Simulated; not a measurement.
Species: Am0.5+. Configuration: [Rn] 5f7 7s1.5 (fractional occupations, a model configuration). Calculated with a radial shooting solver on a logarithmic mesh with Libxc functionals: scalar-relativistic Kohn-Sham, PBE, spin-unpolarised, spherical densities, finite nucleus; Fermi nuclear charge, rms radius 5.9048 fm.

Normalised radial functions P(r) = r R(r), r in bohr:

```
   r/bohr * 5s, o 6s, + 6p (the largest magnitude, 1.55, reaches the edge; | marks zero, & curves that meet)
 0.001903                             + o *
 0.002621                             + o  *
 0.003609                             + o  *
 0.004971                             |+o  *
 0.006845                             |+o  *
 0.009427                             |+o *
  0.01298                             o*+
  0.01788                           *o| +
  0.02462                       *  o  |  +
   0.0339                     *   o   |  +
  0.04669                       *   o |+
   0.0643                            +|o*
  0.08784                          +  |   o     *
    0.121                          +  |   o     *
   0.1666                          *o +
   0.2294             *        o      |    +
   0.3159                     *     o |   +
   0.4351                         +   |       o      *
   0.5992                     +       |       o                  *
   0.8251                       o     +                 *
    1.136            o                |     *    +
    1.565              o              |*              +
    2.155                      o      *          +
    2.968                           o *    +
    4.087                             &+
    5.628                             &
    7.751                             &
    10.67                             &
```

5s: eigenvalue -355.38 eV, 4 radial nodes at r = 0.0145, 0.0603, 0.156, 0.354 bohr, <r> = 0.626 bohr, 90 % of the charge inside 0.883 bohr. 6s: eigenvalue -53.705 eV, 5 radial nodes at r = 0.0145, 0.0601, 0.155, 0.339, 0.732 bohr, <r> = 1.39 bohr, 90 % of the charge inside 1.97 bohr. 6p: eigenvalue -25.906 eV, 4 radial nodes at r = 0.0570, 0.162, 0.371, 0.834 bohr, <r> = 1.74 bohr, 90 % of the charge inside 2.53 bohr.

The calculation behind this took 0.2 s (wall time) on one thread (processor not recorded).
